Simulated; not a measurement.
Results of a calculation; reference values are marked as such.
Po VII, 78 electrons, occupied as [Xe] 4f14 5d10.

Code: a radial shooting solver on a logarithmic mesh with Libxc functionals. Model: non-relativistic Kohn-Sham, TPSS, spin-polarised, spherical densities, point nucleus; meta-GGA in the generalised Kohn-Sham scheme; relativity is left out, which matters for an element this heavy.

Energy parts (eV):
| part | energy |
|---|---|
| total | -562526.04 |
| kinetic | 562403.22 |
| electron-nucleus | -1332498.76 |
| Hartree | 217764.30 |
| exchange-correlation | -10194.80 |

Orbitals (lengths in bohr, moments of r in powers of bohr; <r^-3> diverges for s and p1/2):
[
 {"orbital": "1s", "occ.": "2", "eigenvalue (eV)": "-83192.21", "<r^4>": "4.730e-07", "<r^-3>": "-"},
 {"orbital": "2s", "occ.": "2", "eigenvalue (eV)": "-14156.70", "<r^4>": "0.00007529", "<r^-3>": "-"},
 {"orbital": "2p", "occ.": "6", "eigenvalue (eV)": "-13644.86", "<r^4>": "0.00004698", "<r^-3>": "21140"},
 {"orbital": "3s", "occ.": "2", "eigenvalue (eV)": "-3467.192", "<r^4>": "0.002501", "<r^-3>": "-"},
 {"orbital": "3p", "occ.": "6", "eigenvalue (eV)": "-3222.828", "<r^4>": "0.002196", "<r^-3>": "4678"},
 {"orbital": "3d", "occ.": "10", "eigenvalue (eV)": "-2768.283", "<r^4>": "0.001437", "<r^-3>": "840.9"},
 {"orbital": "4s", "occ.": "2", "eigenvalue (eV)": "-844.1523", "<r^4>": "0.05247", "<r^-3>": "-"},
 {"orbital": "4p", "occ.": "6", "eigenvalue (eV)": "-735.5222", "<r^4>": "0.05553", "<r^-3>": "1142"},
 {"orbital": "4d", "occ.": "10", "eigenvalue (eV)": "-535.0917", "<r^4>": "0.06229", "<r^-3>": "184.5"},
 {"orbital": "4f", "occ.": "14", "eigenvalue (eV)": "-262.6095", "<r^4>": "0.08206", "<r^-3>": "43.54"},
 {"orbital": "5s", "occ.": "2", "eigenvalue (eV)": "-203.8309", "<r^4>": "1.165", "<r^-3>": "-"},
 {"orbital": "5p", "occ.": "6", "eigenvalue (eV)": "-166.0673", "<r^4>": "1.524", "<r^-3>": "225.4"},
 {"orbital": "5d", "occ.": "10", "eigenvalue (eV)": "-103.0316", "<r^4>": "3.164", "<r^-3>": "27.40"}
]

The highest occupied level is 5d at -103.03 eV. Virial ratio -V/T = 2.00022. Summed over all electrons, <r^2> = 29.43 bohr^2, which gives a Langevin (diamagnetic) susceptibility term of -23.3 x 10^-6 cm^3/mol.

Timing: the calculation behind this took 0.16 s on one thread (processor not recorded).
